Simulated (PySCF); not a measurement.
C4H7ClFSi2 (doublet state).
SMILES with atom numbers: `[CH3:1][C:2]#[C:3][Si@@:4]([F:5])([SiH2:6])[CH2:7][Cl:8]` (hydrogens: H9, H10, H11 on C1; H12, H13 on Si6; H14, H15 on C7)

Geometry (GFN2-xTB, Å), atoms numbered from 1 in this order:
```
atom  x, y, z in Å
C1     3.320    0.462    0.358
C2     1.945    0.152    0.048
C3     0.801   -0.086   -0.260
Si4   -0.974   -0.539   -0.503
F5    -0.982   -1.373   -1.905
Si6   -2.242   -1.714    0.971
C7    -1.878    1.091   -0.965
Cl8   -2.650    1.816    0.474
H9     3.750   -0.331    0.969
H10    3.372    1.403    0.907
H11    3.899    0.555   -0.560
H12   -2.625   -1.093    2.239
H13   -1.861   -3.101    1.259
H14   -1.207    1.846   -1.367
H15   -2.673    0.919   -1.688
```

The hyperfine couplings belong to this conformer and change with its torsions.

Level of theory: UKS B3LYP, pcH-1 on C Cl F H Si, non-relativistic, mean-field spin-orbit, GIAO in PySCF 2.14.0. One conformer (not necessarily the lowest) at the GFN2-xTB geometry, without solvent, vibrations or thermal averaging. The geometry wasn't refined by DFT: couplings that depend on bond lengths, twists or pyramidal angles can differ widely from those at the functional's own minimum, by a factor of two or more for some ions and for spin on atoms past the first row. No stability test was run, so a lower SCF solution isn't excluded.

Q: The isotropic 29Si couplings are -345.1, -26.6 MHz. Assign them to Si4; Si6.

A: 
```csv
site,a_iso (MHz),ρ(0) (bohr⁻³),position,distance from Si6 (Å),spin population,largest |T| (MHz)
Si4,-26.6,+0.0300,1 bond from Si6,2.27,+0.04,9.6
Si6,-345.1,+0.3894,largest spin population,0.00,+0.97,175.8
```

ρ(0) is the spin density at the nucleus and T the dipolar tensor; a_iso includes a spin–orbit part; entries for several nuclei are means. The largest Mulliken spin population is on Si6 (+0.97). The angles at Si6 add up to 344.9°, so it is pyramidal.

Class means assume fast exchange of nuclei equivalent by connectivity; if that motion is slow, each nucleus keeps its own coupling.

Timing: the PySCF run behind this (15 atoms in its input) took 2.4 min of wall time on one thread of Arm Neoverse V1, with a peak memory of 1 GiB. The host was shared with other jobs, which can slow a run.
